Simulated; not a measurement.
BGaH$_{2}$O. Total charge 0; spin multiplicity 1. The bonds changed during the relaxation, so this is another structure than the one it started from.

Cartesian coordinates in Å:
```
B -0.084 0.649 0.039
O 0.123 -0.665 -0.062
Ga 0.315 -2.472 -0.147
H 0.683 1.421 -0.485
H -1.036 1.066 0.654
```

List the harmonic frequencies (cm⁻¹, unscaled) at PBE0-D4/def2-TZVP. (Best estimate.)

The program gave: 18, 83, 486, 995, 1055, 1226, 1409, 2495, 2562.

Is this a minimum?

Yes, all 9 modes are real.

Give the ideal-gas thermochemistry at 298.15 K and 1 bar (rigid rotor, harmonic oscillator; point group Cs, symmetry number 1).

Zero-point energy 61.8 kJ/mol; H(298) − E = 76.9 kJ/mol; entropy 307.4 J/(mol·K), of which translation 166.1, rotation 92.9, vibration 48.4; G(298) − E = -14.7 kJ/mol. Modes under 100 cm⁻¹ are hindered rotations or soft bends, so the harmonic entropy is rough.

And at 400, 500, 600, 800 and 1000 K?


```
T (K)  H − E (kJ/mol)  S (J/mol/K)  G − E (kJ/mol)
  400            83.3        325.7           -47.0
  500            90.2        341.0           -80.3
  600            97.6        354.6          -115.1
  800           113.8        377.8          -188.4
 1000           131.3        397.3          -266.0
```

Rotational constants (cm⁻¹)?

7.561, 0.1222, 0.1203.

Wall-clock times of runs on this molecule (5 atoms): PBE0-D4/def2-TZVP vibrational analysis, 31 s; PBE0-D4/def2-TZVP relaxation, 79 s. They ran on 2 threads of Intel Xeon Platinum 8488C. The hosts were shared, and the program was a development build.
